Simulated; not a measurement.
The numbers below are computed, except where a source is named.
Ionisation of Bh, [Rn] 5f14 6d5 7s2, to Bh+, [Rn] 5f14 6d4 7s2, under several functionals. Dirac Kohn-Sham, spin-unpolarised, spherical densities, point nucleus; open shells fill j = l - 1/2 first; a radial shooting solver on a logarithmic mesh with Libxc functionals.

functional                                      E(Bh) (hartree)  Exc (hartree)  IE (eV)  -e(HOMO) (eV)  <r> HOMO (bohr)  IE error (eV)
exchange-only LDA                                   -41853.2312      -609.9807    6.479          2.516            2.404         -1.221
LDA (Slater exchange, Perdew-Wang correlation)      -41864.9591      -621.8198    7.680          3.616            2.351         -0.020
OLYP                                                -41897.7599      -655.1129    7.266          3.212            2.355         -0.434
SOGGA                                               -41874.8857      -631.8311    7.385          3.343            2.355         -0.315
exchange-only B88                                   -41881.1591      -638.1500    6.523          2.572            2.413         -1.177
Wu-Cohen GGA                                        -41882.9228      -639.9418    7.490          3.436            2.352         -0.210
RPBE                                                -41886.5890      -643.6373    7.368          3.343            2.366         -0.332
PW91                                                -41888.3395      -645.4055    7.503          3.462            2.362         -0.197
PBEsol                                              -41875.7742      -632.7243    7.483          3.436            2.354         -0.217

NIST Atomic Spectra Database: 7.7 eV (semi-empirical). Closest: LDA (Slater exchange, Perdew-Wang correlation). The Delta-SCF values span 1.20 eV, the total energies 44.53 hartree. The highest occupied level is 6d5/2. Spin polarisation and multiplet splitting are left out, so open shells lie too high by an amount that depends on their filling.

Beside tabulated values, note that spin-unpolarised runs miss the spin-polarisation part of the exchange energy of open shells.

Run times: 18 timed runs behind this needed 0.3 to 0.33 s of wall time each (median 0.32 s), on one thread of Arm Neoverse N1. The hosts were shared with other jobs.
